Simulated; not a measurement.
The sulfur ion S4+, configuration [Ne] 3s2 (the NIST ground configuration).

All-electron calculation, non-relativistic Kohn-Sham, LDA (Slater exchange, Perdew-Wang correlation), spin-unpolarised, spherical densities, point nucleus. Program: a radial shooting solver on a logarithmic mesh with Libxc functionals.

Energy parts (hartree):
total: -392.46978
kinetic: 391.75141
electron-nucleus: -909.00291
Hartree: 147.35106
exchange-correlation: -22.56934

Orbitals (lengths in bohr, moments of r in powers of bohr):
orbital,occ.,eigenvalue (hartree),<r^2>,<r^4>
1s,2,-90.07138,0.01279,0.0004214
2s,2,-9.88054,0.2749,0.1364
2p,6,-7.94281,0.2424,0.1256
3s,2,-2.42083,2.458,9.235
3p,0,-1.97281,2.843,12.77
4s,0,-0.99609,11.16,176.0

The highest occupied level is 3s at -65.874 eV. The density falls to 0.001 e/bohr^3 at r = 2.80 bohr. The electron density at the nucleus is 2663 e/bohr^3.

The run behind this took 0.04 s on one thread (processor not recorded).
